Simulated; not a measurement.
Compare A (`C[SiH](O)[SiH2]O`) with its isomer B (`CO[SiH](O)[SiH3]`).

Computed with an electronic-structure code on PBE0-D4/def2-TZVP structures; ΔE is electronic, products minus reactants. CCSD(T)/CBS is the MP2 limit (def2-TZVPP, def2-QZVPP) plus CCSD(T) − MP2 in def2-TZVPP, frozen cores. Functionals use def2-TZVPP. B3LYP here is the variant with VWN-RPA as its local correlation; programs differ in this. Each species was taken in one conformer, which may not be the lowest.

Task: Which isomer does CCSD(T)/CBS put lower? Give the gap. (Estimate.)

Result: Computed: A, by 17.3 kcal/mol.

Task: Give E(B) − E(A) in kcal/mol with MP2/def2-TZVPP, B2PLYP, HF/def2-TZVPP, B3LYP-D4, CCSD/def2-TZVPP, CCSD(T)/def2-TZVPP, PBE-D4. (Best estimate.)

Result: Computed: MP2/def2-TZVPP 18.0, B2PLYP 16.0, HF/def2-TZVPP 13.5, B3LYP-D4 15.6, CCSD/def2-TZVPP 16.0, CCSD(T)/def2-TZVPP 16.1, PBE-D4 16.5. None reverses the order clearly.

Largest T1 diagnostic: 0.012.

In def2-TZVPP, CCSD(T) changes the Hartree–Fock value by +2.6 kcal/mol (the triples alone add +0.1 kcal/mol) and MP2 changes it by +4.5 kcal/mol.

Wall times of runs on species here (13 atoms): PBE-D4/def2-TZVPP single point (2 runs), 3 to 3.6 s each; CCSD(T)/def2-TZVPP single point (2 runs), 4.4 to 5.9 min each. They ran on 4 threads of Arm Neoverse V2 (where recorded). Some hosts were shared, so the times are rough. The program was a development build.
